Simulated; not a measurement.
Saddle point of C$_{3}$H$_{13}$ClFNSi, closed shell (C₃H₉ClSi (C[Si](C)(C)Cl) + NH₃ + HF → C₃H₉FSi (C[Si](C)(C)F) + HCl + NH₃; bonds formed: Si1–F7, Cl2–H8, H6–N9; bonds broken: Si1–Cl2, H6–F7, H8–N9), PBE0-D4/def2-TZVP structure:

Si1  (-0.576, 0.155, 0.111)
Cl2  (1.457, 1.512, -0.002)
C3  (-1.749, -0.194, -1.321)
C4  (-1.324, 1.800, 0.710)
C5  (-0.706, -0.889, 1.667)
H6  (2.026, -1.128, -0.812)
F7  (0.569, -1.029, -0.621)
H8  (2.823, 0.226, -0.541)
N9  (3.035, -0.773, -0.844)
H10  (-1.783, -1.251, -1.589)
H11  (-1.410, 0.359, -2.204)
H12  (-2.758, 0.157, -1.092)
H13  (-2.374, 1.611, 0.965)
H14  (-0.819, 2.193, 1.595)
H15  (-1.298, 2.572, -0.063)
H16  (-0.682, -1.959, 1.456)
H17  (-1.623, -0.650, 2.212)
H18  (0.132, -0.655, 2.331)
H19  (3.634, -1.249, -0.180)
H20  (3.427, -0.809, -1.777)
(Å)

Energies are electronic, without zero-point energy. Barriers and step energies count from the start structure reached by relaxing down the imaginary mode; all methods use the PBE0-D4 structures, on which another method's saddle can fall below an end. Basis: def2-TZVPP, with def2-QZVPP for the basis limit; cores frozen in the correlated methods. B3LYP uses VWN-RPA correlation. Extrapolation: Hartree–Fock as exp(−7.88 √X), correlation as X^−2.97.

```
      method  barrier (kcal/mol)  step energy (kcal/mol)
       SPW92               12.25                   -7.57
      PBE-D4               20.54                   -5.00
     BLYP-D4                   ?                   -6.07
   r2SCAN-D4               19.46                   -6.99
      B97M-V                   ?                   -6.43
     PBE0-D4               22.02                   -4.64
    B3LYP-D4               22.75                   -5.83
  r2SCAN0-D4               21.00                   -6.07
    BHLYP-D4               23.94                   -5.44
CAM-B3LYP-D4               22.15                   -6.32
     wB97X-V               22.58                   -4.47
     wB97M-V               21.05                   -4.17
      B2PLYP                   ?                   -5.30
    PBE-QIDH               22.65                   -4.06
  RPA on PBE               23.87                   -3.57
          HF               31.48                   -4.68
         MP2               23.21                   -3.24
        CCSD               25.08                   -3.63
     CCSD(T)               23.56                   -3.55
```

Problem. Fill in the withheld barriers. (Judge from chemistry; the value comes from the calculation.)

Solution. By the calculation: BLYP-D4 21.72; B97M-V 21.82; B2PLYP 23.54 kcal/mol. Each is the energy of the saddle less that of the start structure, by the same method.

For comparison, the barrier by CCSD(T) at an estimated basis limit (MP2 extrapolated from triple and quadruple zeta, plus CCSD(T) − MP2 in triple zeta) is 22.21 kcal/mol.

The T1 diagnostic stays at or below 0.010.

For scale, one of the runs: CCSD(T)/def2-TZVPP, 421 basis functions, launched by `dft run in.yaml --threads 4 --pin off --events-out ev --progress --plain --max-ram 66560MiB --backend cuda --devices 0, --max-vram 37GiB`. Hardware: 4 CPU threads of an AMD EPYC 7R13 and a share of one NVIDIA H100, shared host. Wall time 39 s; peak host memory 1 GiB.
